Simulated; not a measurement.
`[OH][SnH]([OH])[OH]` + `[SiH3][O][ZnH]` → `[OH][SnH2][OH]` + `[OH][Zn][O][SiH3]`  (redistribution)

Program: an electronic-structure code. Geometries: PBE0-D4/def2-TZVP. ΔE: electronic, gas phase. CCSD(T)/CBS adds triple-zeta CCSD(T) − MP2 to the extrapolated MP2 energy (def2 sets, frozen cores). DFT in def2-TZVPP. B3LYP here is the variant with VWN-RPA as its local correlation; programs differ in this. Elements past krypton have def2 core potentials. For Sn outer-core shells are correlated without core-valence functions, which leaves a few kJ/mol of doubt a bond. Scalar relativity is left out up to krypton. Each species was taken in one conformer, which may not be the lowest.

`[OH][SnH]([OH])[OH]`:

```xyz
8

O     0.635    1.560   -0.680
Sn   -0.469    0.240    0.242
O     0.675   -0.627    1.568
O    -0.933   -1.126   -1.075
H     1.554    1.517   -0.402
H    -1.838    0.939    0.944
H     0.880   -1.534    1.324
H    -0.504   -0.969   -1.921
```

`[SiH3][O][ZnH]`:

Cartesian coordinates in Å:
```
Si 0.925 0.682 -0.055
O -0.393 -0.103 0.459
Zn -1.728 -1.228 0.211
H 1.920 -0.252 -0.659
H 1.578 1.380 1.086
H 0.583 1.702 -1.089
H -2.885 -2.181 0.048
```

`[OH][SnH2][OH]`:

Cartesian coordinates in Å:
```
O -0.145 -0.892 1.422
Sn -0.457 -0.096 -0.344
O 1.063 1.084 -0.730
H 0.657 -1.418 1.465
H -0.380 -1.260 -1.581
H -1.897 0.783 -0.136
H 1.159 1.799 -0.096
```

`[OH][Zn][O][SiH3]`:

```xyz
8

O    -3.216    0.512    0.038
Zn   -1.532    0.009    0.171
O     0.086   -0.658    0.292
Si    1.634   -0.383   -0.108
H    -3.394    1.413    0.312
H     2.461   -1.551    0.296
H     1.794   -0.174   -1.577
H     2.167    0.831    0.576
```

| level | ΔE (kJ/mol) |
| --- | --- |
| revPBE-D4 | 16.1 |
| B3LYP-D4 | 14.5 |
| PBE-QIDH | 9.3 |
| PBE | 11.9 |
| revPBE | 11.5 |
| r2SCAN | 14.1 |
| MP2/def2-QZVPP | 6.9 |
| HF/CBS(def2) | 7.4 |

**Question.** What does CCSD(T)/CBS give? (Estimate.)

**Answer.** The calculation gave: +9.4 kJ/mol. The listed levels differ from it by 6.7, 5.1, -0.1, 2.5, 2.1, 4.7, -2.5, -2.0 kJ/mol.

**Question.** What do rigid-rotor, harmonic-oscillator terms from PBE0-D4/def2-TZVP frequencies (298.15 K, 1 bar) make of the CCSD(T)/CBS value? (An estimate is asked.)

**Answer.** Computed: ΔZPE = +0.6 kJ/mol, ΔH = +10.1 kJ/mol, ΔS = 6 J/(mol·K), ΔG = +8.3 kJ/mol. Modes under 50 cm⁻¹ make the entropy rough.

Largest T1 diagnostic among the species: 0.016.

Leaving LDA and LC-ωPBE aside and taking each functional with its dispersion term where it has one, the values spread over 6.7 kJ/mol, from PBE-QIDH to revPBE-D4.

Wall-clock times of runs on species here (7 to 8 atoms): revPBE-D4/def2-TZVPP single point (4 runs), 0.9 to 1.4 s each; PBE-D4/def2-TZVPP single point (4 runs), 1.1 to 1.6 s each; PBE0-D4/def2-TZVPP single point (4 runs), 1.1 to 2 s each; MP2/def2-QZVPP single point (2 runs), 5.5 to 11 s each; PBE0-D4/def2-TZVP relaxation (4 runs), 15 to 67 s each; CCSD(T)/def2-TZVPP single point (2 runs), 28 to 94 s each. They ran on 4 threads of Arm Neoverse V2 (where recorded). Some hosts were shared, so the times are rough. The program was a development build.
